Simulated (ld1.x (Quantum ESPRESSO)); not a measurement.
Scattering properties, PAW potential for Cm

Cm, PAW, made with ld1.x (Quantum ESPRESSO) 7.5 (PBEsol, scalar-relativistic). Core [Xe] 4f14 5d10 5f7, reference 6s2 6p6 6d1 7s2 7p0. Waves: 6s (bound): rcut 1.70, rcutus 1.85 bohr; 7s (bound): rcut 1.70, rcutus 1.85 bohr; 6p (bound): rcut 2.65, rcutus 3.20 bohr; 7p (bound, empty): rcut 2.65, rcutus 3.20 bohr; 6d (bound): rcut 2.40, rcutus 3.25 bohr; 6d channel at 0.4 Ry: rcut 2.40, rcutus 3.25 bohr. Local part: all-electron potential smoothed inside 3.30 bohr (lloc = -2). Core correction: Bessel-smoothed model core inside 1.60 bohr. Augmentation charge: BESSEL, radius 1.50 bohr.

The phase is arctan(r·u′/u) with u = r·R(r), unwrapped; energies in Ry, scanned from -6 to 5 Ry. A pole is an energy at which the radial function vanishes at the test radius. The pseudo phase is shifted by a multiple of π to meet the all-electron one at the reference energy, and phase errors are pseudo minus all-electron; the curves can meet again beyond the range given. Levels narrower than the energy grid can be missing from the lists of poles. n/a: not evaluated, since a narrow level or a reset projector energy made the automatic matching unsafe.

Problem. For each channel, where are the poles, and over which energies does the pseudopotential scatter like the atom?

Solution.

```json
{"channel": "s", "radius (bohr)": "3.60", "reference energy (Ry)": "-0.33", "poles, all-electron": "0.79", "poles, pseudo": "0.79", "unbroken range about the reference energy with phases within 0.05 rad": "n/a", "phase error 1 Ry above the reference energy (rad)": "n/a"}
{"channel": "p", "radius (bohr)": "3.60", "reference energy (Ry)": "-0.08", "poles, all-electron": "-1.87, 2.05", "poles, pseudo": "-1.87, 1.99", "unbroken range about the reference energy with phases within 0.05 rad": "below 3.4", "phase error 1 Ry above the reference energy (rad)": "-0.004"}
{"channel": "d", "radius (bohr)": "3.60", "reference energy (Ry)": "-0.15", "poles, all-electron": "0.29, 4.02", "poles, pseudo": "0.29, 4.07", "unbroken range about the reference energy with phases within 0.05 rad": "the whole range", "phase error 1 Ry above the reference energy (rad)": "-0.000"}
```

Phases in the s channel:

```json
{"E (Ry)": "-6.00", "all-electron": "1.450", "pseudo": "1.450"}
{"E (Ry)": "-5.48", "all-electron": "1.444", "pseudo": "1.444"}
{"E (Ry)": "-4.96", "all-electron": "1.436", "pseudo": "1.436"}
{"E (Ry)": "-4.44", "all-electron": "1.425", "pseudo": "1.425"}
{"E (Ry)": "-3.92", "all-electron": "-1.720", "pseudo": "-1.720"}
{"E (Ry)": "-3.40", "all-electron": "-1.738", "pseudo": "-1.738"}
{"E (Ry)": "-2.88", "all-electron": "-1.757", "pseudo": "-1.757"}
{"E (Ry)": "-2.36", "all-electron": "-1.785", "pseudo": "-1.785"}
{"E (Ry)": "-1.84", "all-electron": "-1.830", "pseudo": "-1.830"}
{"E (Ry)": "-1.32", "all-electron": "-1.917", "pseudo": "-1.917"}
{"E (Ry)": "-0.80", "all-electron": "-2.183", "pseudo": "-2.183"}
{"E (Ry)": "-0.28", "all-electron": "-3.773", "pseudo": "-3.772"}
{"E (Ry)": "0.24", "all-electron": "-4.543", "pseudo": "-4.543"}
{"E (Ry)": "0.76", "all-electron": "-4.706", "pseudo": "-4.706"}
{"E (Ry)": "1.28", "all-electron": "-4.794", "pseudo": "-4.794"}
{"E (Ry)": "1.80", "all-electron": "-4.881", "pseudo": "-4.881"}
{"E (Ry)": "2.32", "all-electron": "-5.030", "pseudo": "-5.032"}
{"E (Ry)": "2.84", "all-electron": "-5.587", "pseudo": "-5.620"}
{"E (Ry)": "3.36", "all-electron": "-7.239", "pseudo": "-7.278"}
{"E (Ry)": "3.88", "all-electron": "-7.619", "pseudo": "-7.634"}
{"E (Ry)": "4.40", "all-electron": "-7.733", "pseudo": "-7.744"}
{"E (Ry)": "4.92", "all-electron": "-7.791", "pseudo": "-7.801"}
```

The run behind this took 2.3 s of wall time on one thread (processor not recorded).
